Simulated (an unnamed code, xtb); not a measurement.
# C6H7FSi: 4 structures ranked

4 gas-phase structures of C6H7FSi, from a drawn sample of its isomers (lower ones may exist). Each was relaxed with GFN2-xTB:

A. `Fc1ccccc1[SiH3]`, a singlet
B. `FC=C1C=C[SiH2]C=C1`, a singlet
C. `C=CC1=C[Si@H](F)C=C1`, a singlet
D. `Fc1cccc([SiH3])c1`, a singlet

**Question.** Which do you expect lowest at r2SCAN-D4/def2-SVP, and how would the others follow?

**Answer.** Calculated order at r2SCAN-D4/def2-SVP: C (0.0), A (1.7), D (4.4), B (30.8) kcal/mol.

Energies above the lowest of each column, in kcal/mol; the last columns are at PBE-D3(BJ)/def2-SVP geometries and were run for some of them only (a dash: not run or not comparable):

| structure | GFN2-xTB | HF/STO-3G | r2SCAN-D4/def2-SVP | PBE-D3(BJ)/def2-SVP | CCSD(T)/def2-SVP + ΔMP2/def2-TZVPP |
| --- | --- | --- | --- | --- | --- |
| C | 12.5 | 34.5 | 0.0 | 0.0 | 0.0 |
| A | 0.0 | 0.0 | 1.7 | 1.8 | 17.4 |
| D | 1.5 | 1.5 | 4.4 | 4.2 | 19.2 |
| B | 40.9 | 36.0 | 30.8 | – | – |

CCSD(T)/def2-SVP + ΔMP2/def2-TZVPP puts C lowest of those it was run on; GFN2-xTB picks A, HF/STO-3G picks A. Flexible structures stand in one conformer each, not always the lowest. D keeps a small imaginary mode. Frequencies (GFN2-xTB) were run for A, C, D alone. The ΔMP2 step shifts differences by up to 7.8 kcal/mol, which makes them less sure. ΔMP2 is the change of the MP2 energy from the smaller to the larger basis.

Over these structures GFN2-xTB departs from r2SCAN-D4/def2-SVP by 6.8 kcal/mol on average once a common shift is removed. The r2SCAN-D4/def2-SVP energy: about 2.2 s on a shared host (unnamed code, xtb 6.7.1).
